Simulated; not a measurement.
Spin states of [Al(Me)H]+ ([CH3][AlH+]). Each multiplicity (1, 3) was relaxed separately from this start (or a copy with other small noise):

```xyz
6

Al    -0.6588    -0.9432    -0.4440
C      0.3812     0.5045     0.2633
H      0.2015     0.6703     1.3182
H      0.1577     1.4938    -0.2635
H      1.4625     0.3615     0.1316
H     -1.5441    -2.0869    -1.0056
```

Charge 1. Energies are electronic, without zero-point terms. Only these multiplicities were tried. The multiplicity alone is fixed; the spatial state is the one that the search reached.

Task: What spin state does CAM-B3LYP/def2-TZVP (unrestricted) prefer here?

Result: Singlet < triplet. The singlet lies lowest; the triplet follows 63.6 kcal/mol above it.

| state | ΔE (kcal/mol) | <S²> | point group | bonding | Hessian |
|---|---|---|---|---|---|
| singlet | 0.0 | 0.00 | C3v | same bonds, linear | minimum |
| triplet | 63.6 | 2.01 | Cs | same bonds, bent, 85° | minimum |

- singlet: distances Al1–C2 1.894 Å, Al1–H6 1.548 Å; angles at Al1 180°.
- triplet: distances Al1–C2 2.243 Å, Al1–H6 1.633 Å; angles at Al1 85°.
